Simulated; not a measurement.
Reaction (SMILES): C[SiH](Cl)N[SiH3] + H+ → C[Si@H](Cl)[NH2+][SiH3]
Geometries: B3LYP-D3(BJ)/def2-TZVP minima from the program, one conformer each, not searched for the lowest.

Quantity: proton affinity (electronic energy difference), positive where the reaction releases energy, in kcal/mol. Valence correlation only, unless marked. No spin-orbit coupling. No relativistic terms. Basis-set limits of correlation are two-point, X^-3; Hartree-Fock from the larger set.

```csv
level,program,proton affinity (kcal/mol)
HF/cc-pV(D+d)Z,unnamed code,215.4
HF/cc-pV(Q+d)Z,unnamed code,214.1
PBE0/6-31G*,unnamed code,214.7
BHLYP-D3(BJ)/def2-TZVPD,unnamed code + dftd3,213.6
```

What does CCSD(T)/CBS(cc-pV(T+d)Z,cc-pV(Q+d)Z) give?

211.8 kcal/mol, so BHLYP-D3(BJ)/def2-TZVPD differs from it by 1.8 kcal/mol.
